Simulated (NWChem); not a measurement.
BNH$_{4}$F$_{2}$; SMILES of its parts FBF.N

```xyz
8

B      0.4200     0.2507     0.0000
H      1.6453     0.1905     0.0000
F     -0.1455     0.7522     1.1501
F     -0.1455     0.7522    -1.1501
N     -0.0913    -1.3451     0.0000
H      0.2432    -1.8355    -0.8297
H      0.2432    -1.8355     0.8297
H     -1.1136    -1.3661     0.0000
```
Atoms are numbered in this order, from 1.

Results from NWChem. Pople sets run with spherical d functions. Coordinates come from a PBE0/def2-SVP optimisation. Atomic charges in e: unrestrained fits to the electrostatic potential beside Mulliken populations; buried atoms are poorly determined by the fit.

For level B3LYP/def2-SVP:

| Property | Value |
|---|---|
| ESP B1 | 0.68 |
| Mulliken B1 | 0.21 |
| Mulliken F3 | -0.21 |
| Mulliken F4 | -0.21 |
| ESP N5 | -0.35 |
| Mulliken N5 | -0.01 |

How do the values read with level Hartree-Fock/6-31G* instead?

ESP B1: 0.83
Mulliken B1: 0.94
Mulliken F3: -0.48
Mulliken F4: -0.48
ESP N5: -0.52
Mulliken N5: -1.02
